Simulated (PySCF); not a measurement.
The numbers are results of PBE-D3(BJ)/def2-TZVP // B3LYP-D3(BJ)/def2-SVP in PySCF 2.14.0, not measurements. All species are isolated molecules in the gas phase. One relaxed conformer stands for a flexible species; it need not be the lowest. Excitations are Tamm–Dancoff values on a coarser integration grid. The basis has no diffuse functions, so Rydberg states are missing or too high.

Reference species (SMILES): `Bc1ccccn1` (neutral, multiplicity 1).

The T1 excitation (TDA) is 2.41 eV. The S1 excitation (TDA) is 2.73 eV and the HOMO comes out as -5.83 eV.

Changed species: `Bc1ccncc1`.

Predict the effect on the T1 excitation (TDA), S1 excitation (TDA) and HOMO.

the T1 excitation (TDA) stays essentially unchanged; the S1 excitation (TDA) rises by 0.05 eV, to 2.78 eV; the HOMO drops by 0.26 eV, to -6.09 eV.
